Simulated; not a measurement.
Results of a calculation; reference values are marked as such.
All-electron atom: U4+ in [Rn] 5f2 (the NIST ground configuration).

Level of theory: scalar-relativistic Kohn-Sham, PBE, spin-polarised, spherical densities, point nucleus; open shells are filled with parallel spins first (spin-orbit coupling, left out, can overturn this in heavy ions) (a radial shooting solver on a logarithmic mesh with Libxc functionals).

Energy parts (Ry):
part                        energy
total                  -55953.0571
kinetic                 65898.4319
electron-nucleus      -141479.7680
Hartree                 20569.5770
exchange-correlation     -941.2980

Orbitals (lengths in bohr, moments of r in powers of bohr; <r^-3> diverges for s and p1/2; r(max) is where P^2 peaks; r(90%) holds 90 % of the orbital's charge):
1s up: occ. 1; eigenvalue (Ry) -8536.828; <1/r> 123.1; r(90%) 0.0253; r(max) 0.008112
1s down: occ. 1; eigenvalue (Ry) -8536.828; <1/r> 123.1; r(90%) 0.0253; r(max) 0.008112
2s up: occ. 1; eigenvalue (Ry) -1598.476; <1/r> 28.98; r(90%) 0.0895; r(max) 0.04826
2s down: occ. 1; eigenvalue (Ry) -1598.475; <1/r> 28.98; r(90%) 0.0895; r(max) 0.04826
2p up: occ. 3; eigenvalue (Ry) -1327.484; <r^-3> 47540; <1/r> 24.15; r(90%) 0.0874; r(max) 0.04127
2p down: occ. 3; eigenvalue (Ry) -1327.484; <r^-3> 47540; <1/r> 24.15; r(90%) 0.0874; r(max) 0.04127
3s up: occ. 1; eigenvalue (Ry) -405.7406; <1/r> 10.68; r(90%) 0.217; r(max) 0.1366
3s down: occ. 1; eigenvalue (Ry) -405.7262; <1/r> 10.68; r(90%) 0.217; r(max) 0.1366
3p up: occ. 3; eigenvalue (Ry) -330.5576; <r^-3> 11530; <1/r> 9.319; r(90%) 0.228; r(max) 0.1395
3p down: occ. 3; eigenvalue (Ry) -330.5426; <r^-3> 11530; <1/r> 9.319; r(90%) 0.228; r(max) 0.1395
3d up: occ. 5; eigenvalue (Ry) -265.5812; <r^-3> 1280; <1/r> 8.647; r(90%) 0.214; r(max) 0.1140
3d down: occ. 5; eigenvalue (Ry) -265.5696; <r^-3> 1280; <1/r> 8.647; r(90%) 0.214; r(max) 0.1140
4s up: occ. 1; eigenvalue (Ry) -105.5323; <1/r> 4.657; r(90%) 0.458; r(max) 0.3043
4s down: occ. 1; eigenvalue (Ry) -105.5228; <1/r> 4.657; r(90%) 0.458; r(max) 0.3043
4p up: occ. 3; eigenvalue (Ry) -80.98569; <r^-3> 3031; <1/r> 4.093; r(90%) 0.498; r(max) 0.3254
4p down: occ. 3; eigenvalue (Ry) -80.97787; <r^-3> 3031; <1/r> 4.093; r(90%) 0.498; r(max) 0.3254
4d up: occ. 5; eigenvalue (Ry) -56.36109; <r^-3> 306.7; <1/r> 3.697; r(90%) 0.529; r(max) 0.3285
4d down: occ. 5; eigenvalue (Ry) -56.35258; <r^-3> 306.7; <1/r> 3.697; r(90%) 0.529; r(max) 0.3285
4f up: occ. 7; eigenvalue (Ry) -30.26524; <r^-3> 68.46; <1/r> 3.353; r(90%) 0.549; r(max) 0.2855
4f down: occ. 7; eigenvalue (Ry) -30.25142; <r^-3> 68.46; <1/r> 3.353; r(90%) 0.549; r(max) 0.2855
5s up: occ. 1; eigenvalue (Ry) -25.67208; <1/r> 2.097; r(90%) 0.940; r(max) 0.6330
5s down: occ. 1; eigenvalue (Ry) -25.62339; <1/r> 2.100; r(90%) 0.939; r(max) 0.6326
5p up: occ. 3; eigenvalue (Ry) -18.09406; <r^-3> 715.7; <1/r> 1.809; r(90%) 1.07; r(max) 0.7037
5p down: occ. 3; eigenvalue (Ry) -18.02794; <r^-3> 718.7; <1/r> 1.812; r(90%) 1.07; r(max) 0.7030
5d up: occ. 5; eigenvalue (Ry) -10.12526; <r^-3> 59.14; <1/r> 1.502; r(90%) 1.28; r(max) 0.7958
5d down: occ. 5; eigenvalue (Ry) -10.04049; <r^-3> 59.48; <1/r> 1.505; r(90%) 1.28; r(max) 0.7945
5f up: occ. 2; eigenvalue (Ry) -2.96527; <r^-3> 6.342; <1/r> 0.9874; r(90%) 2.07; r(max) 1.039
5f down: occ. 0; eigenvalue (Ry) -2.87439; <r^-3> 6.300; <1/r> 0.9828; r(90%) 2.09; r(max) 1.038
6s up: occ. 1; eigenvalue (Ry) -6.23170; <1/r> 0.9158; r(90%) 2.03; r(max) 1.337
6s down: occ. 1; eigenvalue (Ry) -6.14153; <1/r> 0.9122; r(90%) 2.04; r(max) 1.339
6p up: occ. 3; eigenvalue (Ry) -4.30643; <r^-3> 130.2; <1/r> 0.7495; r(90%) 2.45; r(max) 1.577
6p down: occ. 3; eigenvalue (Ry) -4.23593; <r^-3> 127.7; <1/r> 0.7442; r(90%) 2.47; r(max) 1.582

The highest occupied level is 5f up at -40.345 eV. The density falls to 0.001 e/bohr^3 at r = 3.43 bohr. Summed over all electrons, <r^2> = 47.38 bohr^2, which gives a Langevin (diamagnetic) susceptibility term of -37.5 x 10^-6 cm^3/mol. For comparison, the ionisation energy in NIST's Atomic Spectra Database is 46 eV (theoretical). In exact Kohn-Sham theory the highest level is minus the ionisation energy, but local and semilocal functionals leave it too shallow, through self-interaction and a potential that decays too fast; potentials with the right tail come closer. Spin moment in Bohr magnetons: 2.

Run time: the calculation behind this took 0.29 s of wall time on one thread (processor not recorded).
